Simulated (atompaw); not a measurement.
## Building the PAW (atompaw) potential for Hf (PBE, scalar-relativistic).

```json
{
  "Element": "Hf (Z = 72)",
  "Generator": "atompaw 4.2.0.5",
  "Type": "PAW",
  "Functional": "PBE",
  "Relativity": "scalar-relativistic",
  "Frozen core": "[Kr] 4d10 4f14",
  "Valence charge": "12",
  "Reference configuration": "5s2 5p6 5d2 6s2 6p0",
  "Partial waves": "5s (bound): rc 1.50 bohr; 6s (bound): rc 2.85 bohr; 5p (bound): rc 2.45 bohr; 6p (bound, empty): rc 2.25 bohr; 5d (bound): rc 2.85 bohr; 5d channel at 3.3 Ry: rc 2.85 bohr",
  "Local potential": "troulliermartins scheme with l = 3 at 0.5 Ry, radius 2.70 bohr",
  "Core correction": "smooth core density matched at 2.65 bohr",
  "Augmentation charge": "sinc compensation charge, radius 2.15 bohr; PAW radius 2.85 bohr; waves and projectors: custom rrkj vanderbiltortho"
}
```

(1) Estimate the cutoffs (Ry, on a coarse ladder) from which the occupation-weighted sum of valence levels, in a spherical-Bessel basis at the reference potential, stays within 10 and 1 mRy of its value at 400 Ry.

(2) Does the potential have ghost states?

(3) Is the overlap operator S = 1 + Σ q|β⟩⟨β| positive definite (Bessel basis up to 400 Ry)?

(4) Which valence shell sets the plane-wave cutoff?

Results:

(1) 21 Ry and 30 Ry.

(2) No extra level below or beside the all-electron valence levels (s, p, d, f tested).

(3) Yes: its lowest eigenvalue is 0.16 (p channel).

(4) 5s: its level needs 25 Ry to come within 1 mRy, against 15 Ry for 5p.

Cost: the atompaw run behind this needed 23 s (wall time) on one thread (processor not recorded).
